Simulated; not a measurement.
Si₄C₆. The state is a singlet with charge 0. Geometry PBE-D4/def2-SVP, basis def2-TZVP.

```xyz
10

Si    1.3663    0.6096   -2.0800
Si   -1.6258    0.5520   -1.5726
Si   -2.0499   -1.0465    0.4247
Si   -0.2083   -0.9174    2.3925
C    -0.0142    0.7742    1.6991
C     0.8112    1.2595    0.7720
C    -0.1263   -0.5256   -1.7358
C     1.5775    0.5552   -0.1266
C    -0.3868   -0.8454   -0.3705
C     0.6564   -0.4156    0.5972
```

```json
{"run": "A", "HOMO (eV)": "-7.27", "LUMO (eV)": "-2.46"}
{"run": "B", "HOMO (eV)": "-5.67", "LUMO (eV)": "-4.09"}
{"run": "C", "HOMO (eV)": "-5.51", "LUMO (eV)": "-4.07"}
{"run": "D", "HOMO (eV)": "-8.43", "LUMO (eV)": "-1.74"}
{"run": "E", "HOMO (eV)": "-6.33", "LUMO (eV)": "-3.45"}
```

LC-ωPBE has ω = 0.4 bohr⁻¹. Another isomer (singlet) lies 2.29 eV lower at PBE0-D4/def2-TZVP; other spin states weren't run for this one.

Task: The runs used CAM-B3LYP, LC-ωPBE, PBE, PBE0, r2SCAN. Estimate which is which.

Result: A CAM-B3LYP (range-separated); B r2SCAN (0 % exact exchange); C PBE (0 % exact exchange); D LC-ωPBE (range-separated); E PBE0 (25 % exact exchange). Exact exchange lowers occupied and raises empty levels; among semilocal functionals meta-GGAs tend to open the gap a little, and such runs are hard to tell apart. The gap grows from 1.43 eV (PBE) to 6.69 eV (LC-ωPBE). The restricted singlet is unstable towards broken spin symmetry in Hartree–Fock (as tested in another run); at CAM-B3LYP-D4/def2-TZVP, r2SCAN-D4/def2-TZVP, PBE-D4/def2-TZVP, LC-ωPBE/def2-TZVP and others this wasn't settled.

Wall-clock times with 10 atoms in the input: PBE-D4/def2-TZVP single point, 6.5 s; LC-wPBE/def2-TZVP single point, 7.5 s; PBE0-D4/def2-TZVP single point, 9.5 s; r2SCAN-D4/def2-TZVP single point, 10 s; CAM-B3LYP-D4/def2-TZVP single point, 14 s. They ran on 4 threads of Arm Neoverse V2. Launch command: `dft run in.yaml --threads 4 --pin off --events-out ev --progress --plain --max-ram 4787MiB`. This isn't a like-for-like benchmark. The hosts were shared, and the program was a development build.
